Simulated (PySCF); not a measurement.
Vertical ionisation energy: calculation against experiment

These are calculated values, ωB97X-D3(BJ)/ma-def2-SVP in PySCF (grid level 2) at geometries from PBE0-D3(BJ)/def2-SVP. The prefix ma- adds one diffuse s and one diffuse p function on all atoms but H. ωB97X-D3(BJ) is ωB97X-V with D3(BJ) in place of VV10.

| molecule | computed / eV | measured / eV | difference |
| --- | --- | --- | --- |
| N-methyldiphenylamine, `CN(c1ccccc1)c1ccccc1` (C13H13N) | 7.22 | 7.33 | -0.11 |
| 2-(methylthio)naphthalene, `CSc1ccc2ccccc2c1` (C11H10S) | 7.79 | 7.71 | 0.08 |
| 4-tert-butylphenol, `CC(C)(C)c1ccc(O)cc1` (C10H14O) | 8.23 | 8.16 | 0.07 |
| `O=c1ccc2ccccc2o1` (C9H6O2) | 8.97 | 8.72 | 0.25 |
| `CC[Si](CC)(CC)CC` (C8H20Si) | 9.80 | 9.80 | 0.00 |

Measured values: NIST Chemistry WebBook, evaluated or the median of agreeing entries (photoelectron band maxima). Mean signed difference 0.06 eV, mean absolute 0.10 eV, over these rows.

Q: What do calculation and experiment give for `CCN(CC)N(C)C` (C6H16N2)?

A: Computed 8.13 eV, measured 8.37 eV.

Cost: 6 timed runs behind this (inputs of 17 to 29 atoms) needed 9.7 to 31 min of wall time each (median 14 min), on one thread of Arm Neoverse V1 or Arm Neoverse V2. The hosts were shared with other jobs.
